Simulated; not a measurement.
Results of a calculation; reference values are marked as such.
All-electron atom: Bh+ in [Rn] 5f13.5 6d4.5 7s2 (fractional occupations, a model configuration).

Level of theory: Dirac Kohn-Sham, PBEsol, spin-unpolarised, spherical densities, finite nucleus; open shells fill j = l - 1/2 first; Fermi nuclear charge, rms radius 5.97 fm (estimated from 0.836 A^(1/3) + 0.57 fm) (a radial shooting solver on a logarithmic mesh with Libxc functionals).

Energy parts (eV):
| part | energy |
|---|---|
| total | -1136957.32 |
| kinetic | 1546701.71 |
| electron-nucleus | -3077302.03 |
| Hartree | 410802.53 |
| exchange-correlation | -17159.53 |

Orbitals (lengths in bohr, moments of r in powers of bohr; r(90%) holds 90 % of the orbital's charge):
orbital  occ.  eigenvalue (eV)   <1/r>      <r>  r(90%)      <r^2>  small-component weight
1s1/2       2        -169207.3   166.1  0.01070  0.0202  0.0001653                1.83e-01
2s1/2       2        -33635.47   43.77  0.04395  0.0706   0.002368                4.47e-02
2p1/2       2        -32698.20   44.10  0.03455  0.0600   0.001555                4.52e-02
2p3/2       4        -24312.23   27.21  0.04706  0.0767   0.002705                3.52e-02
3s1/2       2        -8896.485   15.53   0.1157   0.172    0.01552                1.56e-02
3p1/2       2        -8445.289   15.52   0.1074   0.164    0.01364                1.57e-02
3p3/2       4        -6439.311   11.02   0.1297   0.195    0.01962                1.27e-02
3d3/2       4        -5730.619   10.92   0.1109   0.173    0.01443                1.26e-02
3d5/2       6        -5368.401   10.19   0.1171   0.181    0.01597                1.20e-02
4s1/2       2        -2476.052   6.636   0.2488   0.357    0.07009                6.00e-03
4p1/2       2        -2259.208   6.548   0.2446   0.355    0.06838                5.92e-03
4p3/2       4        -1698.360   5.013   0.2860   0.412    0.09299                4.78e-03
4d3/2       4        -1358.776   4.845   0.2781   0.411    0.08908                4.56e-03
4d5/2       6        -1263.927   4.584   0.2894   0.426    0.09627                4.31e-03
4f5/2       6        -816.9180   4.362   0.2696   0.412    0.08407                3.97e-03
4f7/2       8        -789.5709   4.265   0.2749   0.419    0.08728                3.86e-03
5s1/2       2        -615.8802   3.050   0.4971   0.700     0.2767                2.20e-03
5p1/2       2        -521.7667   2.944   0.5076   0.721     0.2898                2.10e-03
5p3/2       4        -367.1264   2.348   0.5916   0.839     0.3930                1.64e-03
5d3/2       4        -229.6564   2.138   0.6336   0.916     0.4555                1.41e-03
5d5/2       6        -207.2140   2.030   0.6603   0.955     0.4946                1.31e-03
5f5/2       6         -49.4521   1.606   0.8152    1.25     0.7828                8.67e-04
5f7/2     7.5         -45.3023   1.562   0.8366    1.28     0.8258                8.29e-04
6s1/2       2        -107.5544   1.313    1.051    1.49      1.233                5.95e-04
6p1/2       2         -76.2379   1.196    1.139    1.63      1.456                5.05e-04
6p3/2       4         -47.9421  0.9387    1.389    2.00      2.167                3.41e-04
6d3/2       4         -14.3625  0.6612    1.948    2.96      4.409                1.68e-04
6d5/2     0.5         -12.4362  0.6130    2.092    3.20      5.098                1.44e-04
7s1/2       2         -14.9654  0.4740    2.680    3.87      8.058                8.83e-05

The highest occupied level is 6d5/2 at -12.436 eV. The density falls to 0.001 e/bohr^3 at r = 4.34 bohr. Summed over all electrons, <r^2> = 71.82 bohr^2, which gives a Langevin (diamagnetic) susceptibility term of -56.9 x 10^-6 cm^3/mol. The electron density at the nucleus is 2.241e+07 e/bohr^3.

The calculation behind this needed 0.28 s of wall time on one thread (processor not recorded).
